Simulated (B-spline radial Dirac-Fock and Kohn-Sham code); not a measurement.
**Auger decay of the 4f7/2 hole in Ac³⁺**

System: the Ac³⁺ ion, [Xe] 4f14 5d10 6s2 6p6, inside a Watson sphere of charge -3 and radius 2.4 Å (a model of the Madelung potential; inside it an electron's potential energy is raised by 18.0 eV).

Method: independent-particle radiative and Coulomb Auger rates from relativistic LDA hole-state orbitals, with Dirac-Fock energies. Computed with a radial B-spline solver. Kinetic energies are configuration averages from the vacuum level; the two-hole energies are estimated from single-hole states.

```tsv
transition	kinetic energy (eV)	width (meV)	share (%)
N7-O3O4	15.99	11.6	9.8
N7-O3O5	23.57	37.2	31.4
N7-O3P1	64.91	5.40	4.6
N7-O3P2	85.11	1.97	1.7
N7-O3P3	93.67	6.78	5.7
N7-O4O5	114.5	17.6	14.9
N7-O5O5	121.1	16.9	14.3
N7-O5P2	183.0	1.74	1.5
N7-O4P3	185.2	3.77	3.2
N7-O5P3	191.5	8.36	7.0
```

The listed channels hold 94 % of the non-radiative rate. Summed by principal shells, of 0.119 eV in all: NOO 71.6 %, NOP 27.7 %, NPP 0.7 %.
